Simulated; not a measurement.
Reactions of F$_{3}$Ge$_{2}$H$_{3}$ (`[F][Ge]([F])([F])[GeH3]`).

Program: an electronic-structure code. Geometries: PBE0-D4/def2-TZVP. ΔE: electronic, gas phase. CCSD(T)/CBS is the MP2 limit (def2-TZVPP, def2-QZVPP) plus CCSD(T) − MP2 in def2-TZVPP, frozen cores. This one scheme is used for every species, atoms too. Functionals use def2-TZVPP. No spin–orbit coupling; open shells (•) take unrestricted orbitals. Spin–orbit coupling would lower the free atoms: a little for F; clearly for Ge. def2 core potentials past Kr. For Br, Ge, Te outer-core shells are correlated without core-valence functions, so the limit isn't a true one: a few kJ/mol of doubt a bond, and 10 to 20 or more in all where bonds break to atoms. Scalar relativity is left out up to krypton. One conformer a species, not always the lowest.

```json
{"reaction": "`[F][Ge]([F])([F])[GeH3]` + `[BH2][AlH2]` → `[AlH2][BH][GeH3]` + `[F][GeH]([F])[F]`", "ωB97M-V (kJ/mol)": "38", "B2PLYP (kJ/mol)": "38", "CCSD(T)/CBS(def2) (kJ/mol)": "32"}
{"reaction": "`[F][Ge]([F])([F])[GeH3]` → 3 F• + 2 Ge• + 3 H•", "ωB97M-V (kJ/mol)": "2546", "B2PLYP (kJ/mol)": "2533", "CCSD(T)/CBS(def2) (kJ/mol)": "2589"}
{"reaction": "`[F][Ge]([F])([F])[GeH3]` + H₂ → `[F][GeH]([F])[GeH3]` + H–F", "ωB97M-V (kJ/mol)": "61", "B2PLYP (kJ/mol)": "62", "CCSD(T)/CBS(def2) (kJ/mol)": "55"}
{"reaction": "`[F][Ge]([F])([F])[GeH3]` + `OC[TeH]` → `OC[Te][GeH3]` + `[F][GeH]([F])[F]`", "ωB97M-V (kJ/mol)": "-21", "B2PLYP (kJ/mol)": "-22", "CCSD(T)/CBS(def2) (kJ/mol)": "-26"}
{"reaction": "`[F][Ge]([F])([F])[GeH3]` + HBr → `[GeH3][Br]` + `[F][GeH]([F])[F]`", "ωB97M-V (kJ/mol)": "-40", "B2PLYP (kJ/mol)": "-42", "CCSD(T)/CBS(def2) (kJ/mol)": "-39"}
{"reaction": "`[F][Ge]([F])([F])[GeH3]` → `[F][GeH]([F])[F]` + `[GeH2]`", "ωB97M-V (kJ/mol)": "201", "B2PLYP (kJ/mol)": "201", "CCSD(T)/CBS(def2) (kJ/mol)": "209"}
{"reaction": "`[F][Ge]([F])([F])[GeH3]` + `OC#C[SiH3]` → `[SiH3]C#C[O][GeH3]` + `[F][GeH]([F])[F]`", "ωB97M-V (kJ/mol)": "-1", "B2PLYP (kJ/mol)": "-7", "CCSD(T)/CBS(def2) (kJ/mol)": "-3"}
{"reaction": "`[F][Ge]([F])([F])[GeH3]` + HBr → `[F][Ge]([F])([F])[Br]` + GeH₄", "ωB97M-V (kJ/mol)": "-25", "B2PLYP (kJ/mol)": "-25", "CCSD(T)/CBS(def2) (kJ/mol)": "-23"}
{"reaction": "`[F][Ge]([F])([F])[GeH3]` + H₂S → `[F][Ge]([F])([F])[SH]` + GeH₄", "ωB97M-V (kJ/mol)": "-4", "B2PLYP (kJ/mol)": "-4", "CCSD(T)/CBS(def2) (kJ/mol)": "-3"}
{"reaction": "`[F][Ge]([F])([F])[GeH3]` + `[GeH3][TeH]` → `[GeH3][Te][GeH3]` + `[F][GeH]([F])[F]`", "ωB97M-V (kJ/mol)": "-27", "B2PLYP (kJ/mol)": "-28", "CCSD(T)/CBS(def2) (kJ/mol)": "-33"}
```

Largest T1 diagnostic: 0.013, for `OC#C[SiH3]`.

Wall-clock times of runs on species here (2 to 11 atoms): PBE0-D4/def2-TZVPP single point (20 runs), 0.05 to 4.5 s each on 2 to 4 threads; B97M-V/def2-TZVPP single point (18 runs), 0.15 to 11 s each on 2 to 4 threads; wB97M-V/def2-TZVPP single point (20 runs), 0.15 to 17 s each on 2 to 4 threads; MP2/def2-QZVPP single point (13 runs), 4.4 to 29 s each on 2 to 4 threads, plus one NVIDIA H100 GPU for one of the runs; CCSD(T)/def2-TZVPP single point (20 runs), 0.1 s to 4.9 min each on 2 to 4 threads, plus one NVIDIA H100 GPU for 2 of the runs; PBE0-D4/def2-TZVP vibrational analysis (18 runs), 0.15 s to 2.4 min each on 2 to 4 threads, plus one NVIDIA H100 GPU for one of the runs. They ran on various AMD EPYC, Arm Neoverse and Intel Xeon processors (where recorded). Some hosts and some GPUs were shared, so the times are rough. The program was a development build.
